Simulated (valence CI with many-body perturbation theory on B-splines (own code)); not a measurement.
# E1 transitions of Mc108+

Computed by valence CI with perturbative core correlation (CI+MBPT): five valence electrons over a frozen Dirac-Fock core [He], radial functions for each j: 11 s, 11 p, 10 d, 8 f, 5 g, 2 h, with the one-electron correlation potential Σ1, the two-electron term Σ2, the three-electron term Σ3, Breit, model QED; selected CI, second order for the rest, scaled by the run's own slope (own B-spline code, finite nucleus).

No measured spectrum was set against this ion. As an estimate, large intervals hold to a few tenths of a per cent, small ones and those within an open d or f shell to about a per cent. Among the levels kept, up to 5200 cm⁻¹ of a level comes from second order outside the variational space, and about a tenth of that is noise between levels of different J, which matters for small intervals. The start configuration was taken from a lighter ion of the sequence.

Lines 101 to 150 of 600 in falling wavelength, among levels below 318970 × 10³ cm⁻¹, chosen from the strongest by gf and those to the six lowest levels. Wavelengths and rates use the calculated energies. Electric multipoles are in the length gauge, E1 and E2 with the static RPA response of the core. Weak lines are less certain than strong ones. Lines between different terms over intervals too small for the method are left out, as are lines whose strength nearly cancels. The highest levels of a list are the least certain.

Levels are named by their leading jj configuration (3d3/2^4 stands for four electrons in 3d with j = 3/2), which in mixed levels can hold well under half, so a name can repeat and another be missing. Letters in brackets count levels of one name in rising energy.

| λ vac (Å) | Upper | Lower | A (s⁻¹) | S (a.u.) with core polarisation | S without |
| --- | --- | --- | --- | --- | --- |
| 17.30 | (2s 2p1/2^2 2p3/2 3p1/2) J=3/2 [b] | (2s^2 2p1/2 2p3/2 3p1/2) J=5/2 | 1.05e+11 | 1.07e-03 | 1.08e-03 |
| 17.27 | (2s 2p1/2^2 2p3/2 3p1/2) J=1/2 | (2s^2 2p1/2 2p3/2 3p1/2) J=3/2 [a] | 5.90e+10 | 3.00e-04 | 3.00e-04 |
| 17.19 | (2s 2p1/2^2 2p3/2 3d5/2) J=3/2 [a] | (2s 2p1/2^2 2p3/2 3p3/2) J=3/2 [b] | 3.75e+10 | 3.76e-04 | 3.76e-04 |
| 16.84 | (2s 2p1/2^2 2p3/2 3s) J=3/2 [b] | (2s^2 2p1/2 2p3/2 3s) J=5/2 | 6.09e+10 | 5.75e-04 | 5.76e-04 |
| 16.60 | (2s 2p1/2^2 2p3/2 3d5/2) J=1/2 | (2s 2p1/2^2 2p3/2 3p3/2) J=1/2 [b] | 1.13e+11 | 5.11e-04 | 5.11e-04 |
| 16.17 | (2s^2 2p1/2^2 6g7/2) J=7/2 | (2s 2p1/2^2 2p3/2 3d3/2) J=5/2 [b] | 2.48e+10 | 4.13e-04 | 4.13e-04 |
| 15.60 | (2s 2p1/2^2 2p3/2^2) J=3/2 | (2s^2 2p1/2 2p3/2^2) J=5/2 | 1.29e+11 | 9.69e-04 | 9.70e-04 |
| 15.43 | (2s 2p1/2^2 2p3/2^2) J=3/2 | (2s^2 2p1/2 2p3/2^2) J=3/2 | 3.42e+10 | 2.48e-04 | 2.48e-04 |
| 15.31 | (2s^2 2p1/2^2 5d3/2) J=3/2 | (2s^2 2p1/2^2 5p1/2) J=1/2 | 1.52e+13 | 1.08e-01 | 1.08e-01 |
| 15.17 | (2s^2 2p1/2^2 5p3/2) J=3/2 | (2s^2 2p1/2^2 5s) J=1/2 | 1.61e+13 | 1.11e-01 | 1.11e-01 |
| 15.05 | (2p1/2^2 2p3/2^3) J=3/2 | (2s 2p1/2 2p3/2^3) J=5/2 | 2.18e+11 | 1.47e-03 | 1.47e-03 |
| 14.50 | (2p1/2^2 2p3/2^3) J=3/2 | (2s 2p1/2 2p3/2^3) J=3/2 [a] | 4.90e+10 | 2.95e-04 | 2.95e-04 |
| 14.49 | (2s^2 2p1/2^2 6f5/2) J=5/2 | (2s 2p1/2^2 2p3/2 3p3/2) J=3/2 [b] | 1.06e+11 | 9.55e-04 | 9.55e-04 |
| 14.46 | (2s^2 2p1/2 2p3/2 3d5/2) J=3/2 [b] | (2s^2 2p1/2 2p3/2 3p3/2) J=1/2 [b] | 1.02e+12 | 6.08e-03 | 6.08e-03 |
| 14.40 | (2s^2 2p1/2 2p3/2 3d5/2) J=3/2 [a] | (2s^2 2p1/2 2p3/2 3p3/2) J=5/2 [b] | 8.19e+10 | 4.83e-04 | 4.83e-04 |
| 14.40 | (2s^2 2p1/2 2p3/2 3d5/2) J=5/2 [a] | (2s^2 2p1/2 2p3/2 3p3/2) J=5/2 [b] | 5.78e+11 | 5.12e-03 | 5.12e-03 |
| 14.39 | (2s^2 2p1/2 2p3/2 3d5/2) J=1/2 | (2s^2 2p1/2 2p3/2 3p3/2) J=1/2 [b] | 1.21e+12 | 3.57e-03 | 3.57e-03 |
| 14.38 | (2s^2 2p1/2 2p3/2 3d5/2) J=3/2 [a] | (2s^2 2p1/2 2p3/2 3p3/2) J=3/2 [b] | 7.57e+11 | 4.45e-03 | 4.45e-03 |
| 14.38 | (2s^2 2p1/2 2p3/2 3d5/2) J=5/2 [a] | (2s^2 2p1/2 2p3/2 3p3/2) J=3/2 [b] | 1.06e+11 | 9.32e-04 | 9.32e-04 |
| 14.26 | (2s 2p1/2^2 2p3/2 3d5/2) J=5/2 [a] | (2s 2p1/2^2 2p3/2 3p3/2) J=5/2 [a] | 8.75e+11 | 7.52e-03 | 7.52e-03 |
| 14.20 | (2s 2p1/2^2 2p3/2 3d5/2) J=7/2 [a] | (2s 2p1/2^2 2p3/2 3p3/2) J=5/2 [a] | 1.72e+12 | 1.94e-02 | 1.94e-02 |
| 14.15 | (2s 2p1/2^2 2p3/2 3d5/2) J=3/2 [a] | (2s 2p1/2^2 2p3/2 3p3/2) J=1/2 [a] | 7.83e+11 | 4.37e-03 | 4.37e-03 |
| 14.09 | (2s 2p1/2^2 2p3/2 3d5/2) J=5/2 [b] | (2s 2p1/2^2 2p3/2 3p3/2) J=3/2 [b] | 1.76e+12 | 1.46e-02 | 1.46e-02 |
| 14.08 | (2s 2p1/2^2 2p3/2 3d5/2) J=3/2 [b] | (2s 2p1/2^2 2p3/2 3p3/2) J=1/2 [b] | 1.53e+12 | 8.45e-03 | 8.45e-03 |
| 14.07 | (2s^2 2p1/2 2p3/2 3d5/2) J=5/2 [b] | (2s^2 2p1/2 2p3/2 3p3/2) J=5/2 [b] | 2.94e+11 | 2.43e-03 | 2.43e-03 |
| 14.04 | (2s^2 2p1/2 2p3/2 3d5/2) J=5/2 [b] | (2s^2 2p1/2 2p3/2 3p3/2) J=3/2 [b] | 1.66e+12 | 1.36e-02 | 1.36e-02 |
| 14.02 | (2s^2 2p1/2 2p3/2 3d5/2) J=7/2 [b] | (2s^2 2p1/2 2p3/2 3p3/2) J=5/2 [b] | 1.84e+12 | 2.00e-02 | 2.00e-02 |
| 14.00 | (2s^2 2p1/2^2 3d5/2) J=5/2 | (2s^2 2p1/2^2 3p3/2) J=3/2 | 2.32e+12 | 1.89e-02 | 1.89e-02 |
| 14.00 | (2s 2p1/2^2 2p3/2 3d5/2) J=7/2 [b] | (2s 2p1/2^2 2p3/2 3p3/2) J=5/2 [b] | 2.15e+12 | 2.33e-02 | 2.33e-02 |
| 14.00 | (2s 2p1/2^2 2p3/2 3d5/2) J=9/2 | (2s 2p1/2^2 2p3/2 3p3/2) J=7/2 | 2.28e+12 | 3.08e-02 | 3.08e-02 |
| 13.97 | (2s 2p1/2^2 2p3/2 3d5/2) J=3/2 [b] | (2s 2p1/2^2 2p3/2 3p3/2) J=3/2 [b] | 4.98e+11 | 2.68e-03 | 2.68e-03 |
| 13.91 | (2s 2p1/2^2 2p3/2 3d5/2) J=3/2 [a] | (2s 2p1/2^2 2p3/2 3p3/2) J=5/2 [a] | 2.15e+11 | 1.14e-03 | 1.14e-03 |
| 13.86 | (2s^2 2p1/2 2p3/2 3d5/2) J=7/2 [a] | (2s^2 2p1/2 2p3/2 3p3/2) J=7/2 | 7.47e+10 | 7.85e-04 | 7.85e-04 |
| 13.82 | (2s^2 2p1/2 2p3/2 3d5/2) J=7/2 [a] | (2s^2 2p1/2 2p3/2 3p3/2) J=5/2 [a] | 2.38e+12 | 2.48e-02 | 2.48e-02 |
| 13.77 | (2s^2 2p1/2 2p3/2 3d5/2) J=9/2 | (2s^2 2p1/2 2p3/2 3p3/2) J=7/2 | 2.42e+12 | 3.12e-02 | 3.12e-02 |
| 13.75 | (2s 2p1/2^2 2p3/2 3d5/2) J=5/2 [a] | (2s 2p1/2^2 2p3/2 3p3/2) J=3/2 [a] | 1.37e+12 | 1.06e-02 | 1.06e-02 |
| 13.63 | (2s 2p1/2^2 2p3/2 3d5/2) J=1/2 | (2s 2p1/2^2 2p3/2 3p3/2) J=1/2 [a] | 1.84e+12 | 4.61e-03 | 4.61e-03 |
| 13.60 | (2s^2 2p1/2 2p3/2 3d5/2) J=3/2 [b] | (2s^2 2p1/2 2p3/2 3p3/2) J=5/2 [b] | 1.31e+11 | 6.52e-04 | 6.52e-04 |
| 13.55 | (2s 2p1/2^2 2p3/2 3d5/2) J=5/2 [b] | (2s 2p1/2^2 2p3/2 3p3/2) J=5/2 [b] | 3.49e+11 | 2.57e-03 | 2.57e-03 |
| 13.52 | (2s^2 2p1/2 2p3/2 3d5/2) J=1/2 | (2s^2 2p1/2 2p3/2 3p3/2) J=3/2 [b] | 1.68e+11 | 4.11e-04 | 4.11e-04 |
| 13.52 | (2s^2 2p1/2 2p3/2 3d5/2) J=3/2 [a] | (2s^2 2p1/2 2p3/2 3p3/2) J=3/2 [a] | 1.48e+11 | 7.24e-04 | 7.24e-04 |
| 13.51 | (2s^2 2p1/2 2p3/2 3d5/2) J=5/2 [a] | (2s^2 2p1/2 2p3/2 3p3/2) J=3/2 [a] | 1.65e+12 | 1.21e-02 | 1.21e-02 |
| 13.50 | (2s^2 2p1/2 2p3/2 3d5/2) J=3/2 [a] | (2s^2 2p1/2 2p3/2 3p3/2) J=1/2 [a] | 1.45e+12 | 7.04e-03 | 7.04e-03 |
| 13.48 | (2s^2 2p1/2 2p3/2 3d5/2) J=5/2 [a] | (2s^2 2p1/2 2p3/2 3p3/2) J=7/2 | 4.23e+10 | 3.07e-04 | 3.07e-04 |
| 13.45 | (2s^2 2p1/2 2p3/2 3d5/2) J=5/2 [a] | (2s^2 2p1/2 2p3/2 3p3/2) J=5/2 [a] | 4.59e+10 | 3.31e-04 | 3.31e-04 |
| 13.42 | (2s 2p1/2^2 2p3/2 3d5/2) J=3/2 [a] | (2s 2p1/2^2 2p3/2 3p3/2) J=3/2 [a] | 1.40e+12 | 6.67e-03 | 6.67e-03 |
| 13.36 | (2s 2p1/2^2 2p3/2 3d5/2) J=5/2 [a] | (2s 2p1/2^2 2p3/2 3p3/2) J=7/2 | 7.86e+10 | 5.55e-04 | 5.55e-04 |
| 13.31 | (2s 2p1/2^2 2p3/2 3d5/2) J=7/2 [a] | (2s 2p1/2^2 2p3/2 3p3/2) J=7/2 | 5.94e+11 | 5.53e-03 | 5.53e-03 |
| 13.22 | (2s^2 2p1/2^2 6f7/2) J=7/2 | (2s 2p1/2^2 2p3/2 3p3/2) J=5/2 [b] | 1.75e+11 | 1.59e-03 | 1.59e-03 |
| 13.19 | (2s^2 2p1/2 2p3/2 3d5/2) J=5/2 [b] | (2s^2 2p1/2 2p3/2 3p3/2) J=7/2 | 4.46e+10 | 3.03e-04 | 3.03e-04 |

Run time: the run behind this needed 1.7 min on one thread of Intel Xeon Platinum 8488C (Sapphire Rapids). The host was shared, so the time is rough.
